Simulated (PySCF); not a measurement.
**From a computed spectrum to the compound**

A species of 9 atoms with charge 2 has these harmonic modes (PBE0, small Gaussian bases with core potentials, PySCF 2.14.0):

```
cm⁻¹  km/mol  symmetry
 166    30.0        b1
 271     0.0        a2
 292     5.8        a1
 412     8.9        b2
 422    54.5        b1
 495    32.4        b2
 557    36.5        a1
 843    15.7        b1
 902     8.6        a1
1033     3.7        b1
1050     0.0        a2
1063    34.9        a1
1130    20.8        b2
1248   176.5        b2
1362   311.1        a1
1405     8.0        b2
1574   379.5        b2
1608   293.3        a1
3188     0.7        a1
3188    39.5        b2
3243    65.7        a1
```

Which species is it, and in which structure?

[Lu(mal)]2+ (singlet in the valence; each metal's 4f electrons, 14 of them, lie in its core potential, out of spins and levels):
```xyz
9

Lu    0.0000    0.0000   -0.6880
O     1.2962    0.0000    0.8243
O    -1.2962    0.0000    0.8243
C     1.2167    0.0000    2.1269
C    -1.2167    0.0000    2.1269
C     0.0000    0.0000    2.8037
H     2.1775    0.0000    2.6639
H    -2.1775    0.0000    2.6639
H     0.0000    0.0000    3.8966
```
Ideal gas at 298.15 K and 1 bar: S = 327.4 J/(mol K), Cp = 89.2 J/(mol K), H − H(0 K) = 17.2 kJ/mol (rigid rotor, harmonic modes, spin degeneracy alone, that of the 4f electrons in the core included). An lcecp potential fixes the number of 4f electrons, so in runs with it no electron can move into or out of that shell.
 Other answers can fit too; this one was computed.

The PySCF run behind this (9 atoms in its input) took 2.6 min of wall time on 2 threads of Arm Neoverse V1. The host was shared with other jobs.
